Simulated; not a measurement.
Reactions of `F[SiH](Br)N[SiH3]`.

Gas-phase electronic energies from the program, PBE0-D4/def2-TZVP geometries. CCSD(T)/CBS adds triple-zeta CCSD(T) − MP2 to the extrapolated MP2 energy (def2 sets, frozen cores). This one scheme is used for every species. DFT in def2-TZVPP. For Br, Ga outer-core shells are correlated without core-valence functions, which leaves a few kJ/mol of doubt a bond. Scalar relativity is left out up to krypton. One conformer a species, not always the lowest. Close contacts that the SMILES don't draw, and that count in the energies: Br···B 2.66 Å in `B[SiH](F)Br`.

```json
{"reaction": "`F[SiH](Br)N[SiH3]` + `CO[CH2][AlH][CH3]` → `CO[CH2][AlH][SiH3]` + `CN[SiH](F)Br`", "B2PLYP (kJ/mol)": "130", "ωB97M-V (kJ/mol)": "133"}
{"reaction": "`F[SiH](Br)N[SiH3]` + BH₃ → `B[SiH](F)Br` + `N[SiH3]`", "B2PLYP (kJ/mol)": "103", "ωB97M-V (kJ/mol)": "103"}
{"reaction": "`F[SiH](Br)N[SiH3]` + H₂ → `[SiH3]N[SiH2]Br` + H–F", "B2PLYP (kJ/mol)": "131", "ωB97M-V (kJ/mol)": "133"}
{"reaction": "`F[SiH](Br)N[SiH3]` + `BN[SiH3]` → `BN([SiH3])[SiH3]` + `N[SiH](F)Br`", "B2PLYP (kJ/mol)": "17", "ωB97M-V (kJ/mol)": "14"}
{"reaction": "`F[SiH](Br)N[SiH3]` + CH₄ → `C[SiH](F)N[SiH3]` + HBr", "B2PLYP (kJ/mol)": "101", "ωB97M-V (kJ/mol)": "99"}
{"reaction": "`F[SiH](Br)N[SiH3]` + `CC(O)(O)F` → `OC(O)(F)[SiH3]` + `CN[SiH](F)Br`", "B2PLYP (kJ/mol)": "154", "ωB97M-V (kJ/mol)": "154"}
{"reaction": "`F[SiH](Br)N[SiH3]` + H₂ → `F[SiH2]N[SiH3]` + HBr", "B2PLYP (kJ/mol)": "77", "ωB97M-V (kJ/mol)": "83"}
{"reaction": "`F[SiH](Br)N[SiH3]` → `F[Si]Br` + `N[SiH3]`", "B2PLYP (kJ/mol)": "215", "ωB97M-V (kJ/mol)": "216"}
{"reaction": "`F[SiH](Br)N[SiH3]` + `[OH][GaH][SH]` → `[SiH3][O][GaH][SH]` + `N[SiH](F)Br`", "B2PLYP (kJ/mol)": "-51", "ωB97M-V (kJ/mol)": "-49"}
{"reaction": "`F[SiH](Br)N[SiH3]` + `C#CN` → `C#CN[SiH3]` + `N[SiH](F)Br`", "B2PLYP (kJ/mol)": "2", "ωB97M-V (kJ/mol)": "4"}
```

Question: Give the CCSD(T)/CBS values in the same order. (Estimate.)

Answer: the program gave: 129, 105, 128, 14, 101, 157, 84, 230, -49, 4 kJ/mol.

Largest T1 diagnostic: 0.014, for `[OH][GaH][SH]`.

Wall-clock times of runs on species here (2 to 14 atoms): PBE0-D4/def2-TZVPP single point (24 runs), 0.05 to 4.6 s each on 2 to 4 threads; wB97M-V/def2-TZVPP single point (24 runs), 0.15 to 18 s each on 2 to 4 threads; CCSD(T)/def2-TZVPP single point (24 runs), 0.1 s to 18 min each on 2 to 4 threads, plus one NVIDIA H100 GPU for 3 of the runs; PBE0-D4/def2-TZVP vibrational analysis (18 runs), 0.15 s to 3.9 min each on 2 to 4 threads, plus one NVIDIA H100 GPU for 2 of the runs. They ran on various AMD EPYC, Arm Neoverse and Intel Xeon processors (where recorded). Some hosts and some GPUs were shared, and the program was a development build.
